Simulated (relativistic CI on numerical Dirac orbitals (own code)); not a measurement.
Computed by Dirac-Coulomb-Breit CI, orbitals from a KLI potential per configuration, model QED, unscaled Slater integrals (own radial code, finite nucleus).

The strongest absorption lines from the ground level of an ion, among the configurations computed and to levels below about 4720 eV (vacuum wavelength in nm, gf): 0.27583 (0.6), 0.27857 (0.7), 0.28042 (1.5), 0.28463 (0.88), 0.30480 (0.83), 0.30576 (0.54), 1.3287 (1.5), 1.3889 (0.51).

Problem. Which ion is it?
A. Lr⁷⁹⁺
B. Lr⁷⁷⁺
C. Bk⁷¹⁺
D. Pa⁶⁵⁺

Solution. B. Lr⁷⁷⁺ has 26 electrons and the ground level 3s2.3p6.3d8 3F_4; the strongest line goes to 3s2.3p5.3d9 3D°_3. The pattern of lines fixes the number of electrons, and along that sequence the line energies rise steadily with the charge (about as its square where n changes within one kind of shell, about linearly where n is kept but much faster in heavy ions where fine structure, which grows about as Z⁴, sets the gap, and irregularly where shells cross), which fixes Z. Configurations outside the model, such as inner-shell arrays, can give stronger lines. At this charge energies of transitions that change n are usually good to better than 1 %, and those within a shell (Δn = 0) to a few per cent.

LS names give the leading component of a level, which can be under half, so a name can repeat, a term be missing and a line seem to break the LS rules.

The calculation behind this took 1 s on one thread (processor not recorded).
